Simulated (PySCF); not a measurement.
## Spin states and ions at one geometry of [Tl(NC)2]−

PySCF 2.14.0, RKS B3LYP, Tl def2-SVP with ECP60, N def2-SVP, C def2-SVP; non-relativistic Hamiltonian with scalar-relativistic core potentials where named; density fitting; no spin-orbit coupling; singlets restricted, open shells unrestricted. The geometry is relaxed for charge -1, singlet, vacuum:

```xyz
5

Tl    1.3562   -0.0944    0.0000
N    -0.2310    0.0161    1.8394
C    -0.6283    0.0437    2.9498
N    -0.2310    0.0161   -1.8394
C    -0.6283    0.0437   -2.9498
```

Energies count from the relaxed state; an electron taken off or put on is at rest in vacuum. Charges and spins are Mulliken's.

```tsv
state	energy (eV)	spin squared	charge on Tl1 (e)	spin on Tl1 (e)	dipole about the centre of mass (D)
charge -1, singlet, vacuum	0.00	0.00	0.30	0.00	8.52
charge 0, doublet, vacuum	4.63	0.76	0.63	0.17	4.69
```

Problem. What does the state charge -1, triplet, vacuum give?

Solution. energy (eV) 3.63, spin squared 2.01, charge on Tl1 (e) -0.06, spin on Tl1 (e) 1.37, dipole about the centre of mass (D) 6.36.

With an electron taken off (doublet) the charges change, summed by element, by Tl +0.34 e, N +0.10 e, C +0.56 e. The vertical ionisation energy is 4.63 eV, against −ε(HOMO) = 2.65 eV of the relaxed state. The level lies 2.0 eV too high, as is usual for semilocal functionals and global hybrids, which keep a self-interaction error.

Open shells may have lower solutions than those found. The basis has no diffuse functions, which an anion needs.

Cost: 4 timed runs behind this (inputs of 5 atoms) needed 2 to 55 s of wall time each, on 2 threads of Arm Neoverse V1. The hosts were shared with other jobs.
